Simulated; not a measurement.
Species: the nobelium ion No19+. Configuration: [Hg] 5f3. Method: scalar-relativistic Kohn-Sham, BLYP, spin-polarised, spherical densities, finite nucleus; open shells are filled with parallel spins first (spin-orbit coupling, left out, can overturn this in heavy ions); Fermi nuclear charge, rms radius 5.9 fm (estimated from 0.836 A^(1/3) + 0.57 fm); computed with a radial shooting solver on a logarithmic mesh with Libxc functionals.

Unscreened Slater integrals over Kohn-Sham orbitals (cm^-1). They are taken over the spin-up orbitals.

| integral | value |
|---|---|
| F0(5f,5f) | 255890 |
| F2(5f,5f) | 133530 |
| F4(5f,5f) | 90494 |
| F6(5f,5f) | 67870 |
| F0(5f,6s) | 217000 |
| G3(5f,6s) | 53516 |
| F0(5f,5d) | 271960 |
| F2(5f,5d) | 140770 |
| F4(5f,5d) | 95266 |
| G1(5f,5d) | 174660 |
| G3(5f,5d) | 111070 |
| G5(5f,5d) | 80644 |
| F0(5f,5p) | 283310 |
| F2(5f,5p) | 141980 |
| G2(5f,5p) | 129070 |
| G4(5f,5p) | 89325 |
| F0(6s,6s) | 196450 |
| F0(6s,5d) | 225250 |
| G2(6s,5d) | 39867 |
| F0(6s,5p) | 230730 |
| G1(6s,5p) | 24763 |
| F0(5d,5d) | 292400 |
| F2(5d,5d) | 155460 |
| F4(5d,5d) | 107090 |
| F0(5d,5p) | 307180 |
| F2(5d,5p) | 162190 |
| G1(5d,5p) | 203840 |
| G3(5d,5p) | 129570 |
| F0(5p,5p) | 325350 |
| F2(5p,5p) | 175300 |

Derived for the open shells (J is the average intra-shell exchange parameter used in DFT+U). 5f: F4/F2 = 0.678, F6/F2 = 0.508, J = (286 F2 + 195 F4 + 250 F6)/6435 = 11310 cm^-1.

Time and hardware: the run behind this took 0.4 s of wall time on one thread (processor not recorded).
